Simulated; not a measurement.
`CB(C)[SiH2]F`. Charge 0, multiplicity 1.

Cartesian coordinates in Å:
```
C 1.087 0.948 0.837
B 0.045 -0.009 0.185
C -0.727 -1.064 1.039
Si -0.359 0.090 -1.793
F 0.625 1.101 -2.573
H 0.534 1.884 1.021
H 1.463 0.615 1.809
H 1.920 1.232 0.189
H -0.848 -0.774 2.087
H -1.687 -1.401 0.640
H -0.072 -1.950 1.046
H -0.227 -1.241 -2.453
H -1.753 0.568 -2.033
```

(1) What are the harmonic wavenumbers in cm⁻¹ at PBE0-D4/def2-TZVP (finite differences of forces, unscaled)? (An estimate is asked.)

(2) Is this a minimum?

(3) Give the ideal-gas thermochemistry at 298.15 K and 1 bar (rigid rotor, harmonic oscillator; point group C1, symmetry number 1).

Results:

(1) Computed: 55, 100, 105, 141, 251, 257, 323, 476, 495, 630, 739, 833, 837, 850, 851, 894, 935, 1115, 1150, 1307, 1318, 1422, 1423, 1461, 1465, 2188, 2191, 2997, 3001, 3078, 3081, 3123, 3130.

(2) Yes, all 33 modes are real.

(3) Zero-point energy 252.5 kJ/mol; H(298) − E = 276.8 kJ/mol; entropy 371.0 J/(mol·K), of which translation 165.0, rotation 113.1, vibration 92.9; G(298) − E = 166.2 kJ/mol. Modes under 100 cm⁻¹ are hindered rotations or soft bends, so the harmonic entropy is rough.

Wall times of runs on this molecule (13 atoms): PBE0-D4/def2-TZVP relaxation, 30 s; PBE0-D4/def2-TZVP vibrational analysis, 2.1 min. They ran on 4 threads of Intel Xeon Platinum 8488C. The hosts were shared, and the program was a development build.
